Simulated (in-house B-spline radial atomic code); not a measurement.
Cm⁵⁺: [Rn] 5f5

Method: Dirac-Kohn-Sham B3LYP, spherical fractional occupations, Fermi nucleus of rms radius 5.81532 fm. Calculated with a B-spline radial code for spherical atoms.

Z_r = [3n² - l(l+1)]/(2<r>); Z_e = n√(-2ε); the last column is Slater's effective charge. Values are occupation-weighted means over j. An effective charge above Z reflects the relativistic contraction of the inner shells.

```
shell  electrons   ε (eV)  <r> (bohr)     Z_r    Z_e  Slater
   1s          2  -128590     0.01281  117.10  97.22   95.70
   2s          2   -24505      0.0529  113.42  84.88   91.85
   2p          6   -20527     0.04974  100.52  77.68   91.85
   3s          2  -6336.6       0.138   97.85  64.74   84.75
   3p          6  -5220.4      0.1421   87.96  58.76   84.75
   3d         10  -4120.3      0.1312   80.05  52.21   74.85
   4s          2  -1711.3      0.2987   80.36  44.86   68.25
   4p          6  -1340.1       0.321   71.65  39.70   68.25
   4d         10  -931.95       0.335   62.68  33.11   56.85
   4f         14  -536.76      0.3278   54.91  25.12   45.45
   5s          2  -439.56      0.6139   61.08  28.42   38.35
   5p          6  -319.54      0.6866   53.16  24.23   38.35
   5d         10  -183.19      0.8003   43.11  18.35   24.85
   6s          2  -112.86       1.308   41.29  17.28   14.00
   6p          6  -80.542        1.55   34.19  14.60   14.00
   5f          5  -61.755       1.114   28.29  10.65   16.60
```

The least bound orbital is 5f7/2 at -61.07 eV, while the most diffuse is 6p3/2 (<r> = 1.614 bohr against 1.123 bohr): energy order and size order differ.

Spin-orbit splittings of the orbital energies (j = l + 1/2 above j = l - 1/2 when positive): 2p 4740 eV, 3p 1107 eV, 3d 218.6 eV, 4p 295.5 eV, 4d 53.62 eV, 4f 14.45 eV, 5p 73.99 eV, 5d 11.22 eV, 6p 14.31 eV, 5f 1.601 eV.

For the 1s electron the small component carries 14.1 % of the norm, the zero-frequency Breit interaction raises the level by 594.2 eV, self-energy by 417.6 eV, and vacuum polarisation lowers it by 111.1 eV.

Caution: exact exchange at fractional occupations of open shells leaves self-interaction of up to several eV.

The calculation behind this took 2.8 s (wall time) on one thread (processor not recorded).
